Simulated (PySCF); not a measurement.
CH5BeNS, SMILES C[S][Be][NH2]. Atoms are numbered in the order given.

```xyz
9

Be     0.1594    -1.0474     0.0000
N     -0.2596    -2.4858     0.0000
H     -0.4192    -3.0521     0.8267
H     -0.4192    -3.0521    -0.8267
S      0.7012     0.7736     0.0000
C     -0.9156     1.6352     0.0000
H     -1.5017     1.3964     0.8976
H     -0.7044     2.7131     0.0000
H     -1.5017     1.3964    -0.8976
```

Geometry optimised at PBE0-D3(BJ)/def2-SVP. One conformer was computed; it need not be the lowest.

Level of theory: PySCF with r2SCAN/def2-TZVPD.

Mulliken values depend strongly on the basis, most of all with diffuse functions as here. ESP charges are fitted to the potential on shells at 1.4 to 2.0 van der Waals radii. Atomic charges (e):

| atom | ESP fit | Mulliken | meta-Löwdin | IAO |
|---|---|---|---|---|
| Be1 | 0.81 | -0.09 | 1.29 | [?] |
| N2 | -1.34 | -0.21 | -1.12 | [?] |
| H3 | 0.44 | 0.21 | 0.23 | [?] |
| H4 | 0.44 | 0.21 | 0.23 | [?] |
| S5 | -0.45 | -0.30 | -0.61 | -0.67 |
| C6 | -0.26 | -0.34 | -0.40 | -0.50 |
| H7 | 0.10 | 0.18 | 0.13 | 0.16 |
| H8 | 0.17 | 0.16 | 0.14 | 0.17 |
| H9 | 0.10 | 0.18 | 0.13 | 0.16 |

**Question.** Some entries are withheld; supply them. (An estimate is asked for; the answer gives what the named calculation found.)

**Answer.** 
- Be1, IAO: 1.48
- N2, IAO: -1.33
- H3, IAO: 0.27
- H4, IAO: 0.27
